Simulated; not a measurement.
Ge₂C₄, relaxed as a singlet with RKS r2SCAN-D4/def2-SVP, starting from the GFN1-xTB geometry. Force threshold 0.02 eV/Å.

Another isomer (singlet) lies 0.70 eV lower at PBE0-D4/def2-TZVP; other spin states weren't run for this one.

Start:

```xyz
6

Ge   -1.9547   -0.1624   -0.1679
Ge    1.7843   -0.4613   -0.6902
C     0.7482    0.1834    0.8142
C    -0.4719    0.8299    0.5872
C    -0.1673   -0.8069    0.1920
C     0.0614    0.4173   -0.7354
```

(1) Estimate the energy that the relaxation releases and the steps that it takes.

(2) Does the start keep its bonding and symmetry?

(3) Predict the relaxed structure.

Answers

(1) 0.20 eV, in 7 steps; 15 s on 4 threads of Arm Neoverse V2 on a shared host. No frequencies were taken in this run, so the end may be a saddle point.

(2) By distances, no bond broke or formed. The bond that changes most is C5–C6, from 1.55 to 1.69 Å (atoms count from 1). Point group C2 at the start, C2 at the end, both within 0.05 Å.

(3) 
| atom | x (Å) | y (Å) | z (Å) |
| --- | --- | --- | --- |
| Ge1 | -1.9395 | -0.2251 | -0.2501 |
| Ge2 | 1.7384 | -0.5114 | -0.7690 |
| C3 | 0.7550 | 0.1845 | 0.8676 |
| C4 | -0.4643 | 0.8800 | 0.6055 |
| C5 | -0.1573 | -0.8313 | 0.2775 |
| C6 | 0.0678 | 0.5034 | -0.7314 |
Bond lengths: 6 × C–C 1.43 to 1.77 Å; 6 × C–Ge 1.95 to 2.19 Å.
